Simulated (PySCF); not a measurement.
**AsH5S2N(+)**

AsH5S2N(+) is a small molecule (built as: end group NH3+), charge +1, singlet. The structure, one conformer, was relaxed in the gas phase by PBE0-D3(BJ)/def2-SVP. No frequency run checks that it is a minimum.

SMILES: [NH3+][As](S)S

```tsv
atom	x (Å)	y (Å)	z (Å)
S1	0.711	2.162	-0.354
As2	0.519	0.083	-1.058
S3	1.764	-0.907	0.469
N4	-1.322	-0.274	-0.058
H5	1.280	1.898	0.849
H6	1.903	-2.054	-0.239
H7	-1.158	-0.466	0.937
H8	-1.833	-1.071	-0.453
H9	-1.921	0.557	-0.128
```

Shieldings: GIAO PBE0/pcSseg-2. Shifts are against computed references at the same level: H TMS (σ 31.24 ppm). Core levels by delta-SCF with SCAN, pcX-2 on the ionised atom and pcseg-1 elsewhere, spin-free X2C (2p3/2 is the spin-free 2p value less a third of a first-order spin-orbit splitting); from the vacuum level, for chosen atoms.

Question: Give the NMR and core-level values of the distinct atoms.

Answer: 
| atoms | bonded to | σ (ppm) | δ (ppm) | core level (eV) |
| --- | --- | --- | --- | --- |
| S1 | 1 As + 1 H | 451.8 | - | 2p3/2 174.38 |
| As2 | 1 N + 2 S | 710.4 | - | - |
| S3 | 1 As + 1 H | 452.5 | - | 2p3/2 174.47 |
| N4 | 1 As + 3 H | 179.8 | - | 1s 412.38 |
| H5 | 1 S | 26.89 | 4.36 | - |
| H6 | 1 S | 26.58 | 4.67 | - |
| H7 H8 H9 | 1 N | 27.75 | 3.50 | - |

Values are those of this one static structure, with the three H of a rotating XH3 group averaged; atoms that internal rotation interchanges would show their mean in an NMR spectrum.

Question: By CAM-B3LYP/def2-SVPD (TDDFT singlets, Tamm-Dancoff triplets, ionisation by delta-SCF), where does absorption start, and what does vertical ionisation take?

Answer: The lowest singlet lies at 5.11 eV (f 0.007), the strongest of the first 6 at 5.51 eV (f 0.047), the lowest triplet at 4.41 eV; vertical ionisation takes 14.55 eV.

Shieldings and excitations lack spin-orbit coupling, which matters at and next to atoms heavier than Zn.

Timing: 3 timed runs behind this (inputs of 9 atoms) took 14 to 89 s of wall time each, on one thread of Arm Neoverse V1. Among them: PBE0/pcSseg-2 NMR shielding, 29 s; TDDFT CAM-B3LYP/def2-SVPD, 89 s. The times give a sense of scale, and aren't a controlled comparison. The hosts were shared with other jobs, which can slow a run.
